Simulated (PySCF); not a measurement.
## $^{17}$O chemical shifts

Computational details: GFN2-xTB geometry, NMR shieldings at PBE0/pcSseg-1/GIAO, in PySCF (a single conformation, non-relativistic Hamiltonian, in vacuum, averaged over atoms made equivalent by symmetry, fast rotation or ring inversion).

Shieldings were converted by a linear fit to measured shifts: $^{17}$O (scatter 10.7 ppm rms, 12.2 ppm with the 3 outliers that the fit left out vs liquid water, solution or neat liquid). Occasional misses reach two or three times the rms, and more in compound classes unlike the fitted ones.

(1) Give the $^{17}$O shifts of `CS[SiH2]O[Si@H](N)O`, `CC(=O)N/C=C(/C)CF`, `COc1c(Cl)oc2ccsc12`.

(2) Order these by $^{17}$O shift, lowest first.
A. COC1=C(F)N(C)CC1
B. CN(C)C(=O)C/C=C\F
C. CNC(=O)[C@H](F)C1CC1

Answers

(1) 
| compound | environment | δ (ppm) |
| --- | --- | --- |
| [CH3:1][S:2][SiH2:3][O:4][Si@H:5]([NH2:6])[OH:7] | O4: oxygen bonded to 2 Si | 32.1 |
| [CH3:1][S:2][SiH2:3][O:4][Si@H:5]([NH2:6])[OH:7] | O7: oxygen bonded to Si, H | 17.1 |
| CC(=O)N/C=C(/C)CF | amide-type carbonyl oxygen | 357.9 |
| [CH3:1][O:2][c:3]1[c:4]([Cl:5])[o:6][c:7]2[cH:8][cH:9][s:10][c:11]12 | O6: aromatic ring oxygen | 192.2 |
| [CH3:1][O:2][c:3]1[c:4]([Cl:5])[o:6][c:7]2[cH:8][cH:9][s:10][c:11]12 | O2: ether oxygen | 16.6 |

(2) A (22.0 ppm, ether oxygen), C (301.5 ppm, amide-type carbonyl oxygen), B (340.0 ppm, amide-type carbonyl oxygen).

In solution the two oxygens of a carboxylic acid give one averaged line by proton exchange, and hydrogen bonding shields acid and N–H amide carbonyl oxygens by tens of ppm; neither is in these numbers.

Time and hardware: 6 timed runs behind this (PBE0/pcSseg-1 NMR shielding; inputs of 16 to 19 atoms) took 26 to 44 s of wall time each (median 39 s), on one thread of various AMD EPYC and Arm Neoverse processors (where recorded). Some hosts were shared with other jobs, which can slow a run.
